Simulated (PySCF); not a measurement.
## How the electrostatic solvation energy scales with the dielectric constant

System: C₃H₈NO (SMILES C[NH+](C)C=O), charge +1, singlet, geometry from GFN2-xTB. Level: HF/6-31G run with PySCF. Sums are taken with unrounded values, so a last digit can differ.

IEF-PCM at a fixed geometry gives E(solvent) - E(gas) = -69.25 kcal/mol in dimethylsulfoxide (ε = 46.826). Other solvents: methanol (ε = 32.613), 2-propanol (ε = 19.264), tetrahydrofuran (ε = 7.4257), chloroform (ε = 4.7113).

Task: Estimate the other solvents by scaling with f(ε) = 1 - 1/ε (Born, for a charge).

Result: f = 0.9786 for dimethylsulfoxide; each estimate is -69.25 × f(ε)/0.9786.
| solvent | f(ε) | estimate (kcal/mol) | IEF-PCM run (kcal/mol) |
|---|---|---|---|
| methanol | 0.9693 | -68.59 | -68.51 |
| 2-propanol | 0.9481 | -67.09 | -66.82 |
| tetrahydrofuran | 0.8653 | -61.23 | -60.39 |
| chloroform | 0.7877 | -55.74 | -54.51 |
A sphere with this energy has the Born radius q²f/(2|ΔE|) = 2.35 Å. Cavity and dispersion terms are in neither column.
